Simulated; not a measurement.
Reactions of C₂HCl₂Ga, SMILES `C#[C][Ga]([Cl])[Cl]`.

Calculated with an electronic-structure code (gas phase, PBE0-D4/def2-TZVP geometries, no zero-point term in ΔE). CCSD(T)/CBS is the MP2 limit (def2-TZVPP, def2-QZVPP) plus CCSD(T) − MP2 in def2-TZVPP, frozen cores. This one scheme is used for every species, atoms too. Open shells (•) are unrestricted, without spin–orbit coupling. Spin–orbit coupling would lower the free atoms: a little for C, Cl; clearly for Ga. def2 core potentials past Kr. Bonds to Ga, I are less sure, by a few kJ/mol each and by 10 to 20 or more in all where they break to atoms, as the def2 sets lack core-valence functions. Scalar relativity is left out up to krypton. Each species was taken in one conformer, which may not be the lowest.

(1) Order these by ΔE at CCSD(T)/CBS, lowest first. (An estimate is asked.)
A. `C#[C][Ga]([Cl])[Cl]` + `O=C/C=C\O` → `[Cl][Ga-]1([Cl])[O]C=CC=[O+]1` + `C#C`
B. `C#[C][Ga]([Cl])[Cl]` + H–F → `C#[C][Ga]([F])[Cl]` + HCl
C. `C#[C][Ga]([Cl])[Cl]` + H–F → `C#CF` + `[Cl][GaH][Cl]`
D. `C#[C][Ga]([Cl])[Cl]` + H₂ → `C#[C][GaH][Cl]` + HCl
E. `C#[C][Ga]([Cl])[Cl]` + HI → `[Cl][Ga]([Cl])[I]` + `C#C`
F. `C#[C][Ga]([Cl])[Cl]` → 2 C• + 2 Cl• + Ga• + H•
G. `C#[C][Ga]([Cl])[Cl]` + `[OH][AlH][OH]` → `C#[C][Al]([OH])[OH]` + `[Cl][GaH][Cl]`
H. `C#[C][Ga]([Cl])[Cl]` + NH₃ → `[NH2][Ga]([Cl])[Cl]` + `C#C`

Largest T1 diagnostic: 0.018, for `O=C/C=C\O`.

Results:

(1) A (-127.5 kJ/mol), E (-90.2 kJ/mol), G (-31.3 kJ/mol), H (-9.4 kJ/mol), B (+36.3 kJ/mol), D (+92.9 kJ/mol), C (+180.5 kJ/mol), F (+2274.5 kJ/mol).

Wall-clock times of runs on species here (2 to 11 atoms): PBE0-D4/def2-TZVPP single point (17 runs), 0.05 to 6.5 s each on 2 to 4 threads, plus one NVIDIA H100 GPU for one of the runs; PBE0-D4/def2-TZVP vibrational analysis (17 runs), 0.15 s to 3 min each on 2 to 4 threads, plus one NVIDIA H100 GPU for one of the runs. They ran on various AMD EPYC, Arm Neoverse and Intel Xeon processors (where recorded). Some hosts and some GPUs were shared, so the times are rough. The program was a development build.
